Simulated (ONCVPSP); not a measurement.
**chlorine (Cl): excitation energies, all-electron against ONCV**

```
Element                 : chlorine
Generator               : ONCVPSP 4.0.1
Type                    : optimised norm-conserving Vanderbilt (ONCV)
Functional              : PBE
Relativity              : scalar-relativistic
Frozen core             : [Ne]
Valence charge          : 7
Reference configuration : 3s1.5 3p5.5
Partial waves           : 3s: rc 1.30 bohr, ncon 3, nbas 6, qcut 4.1 1/bohr, 2 projectors, debl 0.5 Ha; 3p: rc 1.55 bohr, ncon 5, nbas 9, qcut 4.6 1/bohr, 2 projectors, debl 4 Ha
Local potential         : polynomial inside 0.80 bohr (lpopt 2, dvloc0 2 Ha)
Core correction         : Teter function, fcfact 5, rcfact 1.4
```

In the s channel the program set the typed energies aside and used -0.773, 0.250 Ha.

Energies are relative to the spin-unpolarised reference configuration 3s1.5 3p5.5; without spin polarisation the order of configurations can differ from experiment.

```json
{"valence configuration": "3s2 3p5", "charge": "0", "ΔE all-electron (eV)": "-6.063", "error AE − PS (meV)": "-2.3"}
{"valence configuration": "3s2 3p4", "charge": "+1", "ΔE all-electron (eV)": "7.813", "error AE − PS (meV)": "-0.2"}
{"valence configuration": "3s2 3p3", "charge": "+2", "ΔE all-electron (eV)": "33.259", "error AE − PS (meV)": "+15"}
{"valence configuration": "3s2 3p1", "charge": "+4", "ΔE all-electron (eV)": "123.810", "error AE − PS (meV)": "+150"}
```

Levels in the configuration 3s2 3p1:

| level | all-electron (eV) | pseudo (eV) |
| --- | --- | --- |
| 3s | -73.778 | -73.697 |
| 3p | -59.528 | -59.398 |

Run time: the ONCVPSP run behind this took 3 s of wall time on one thread (processor not recorded).
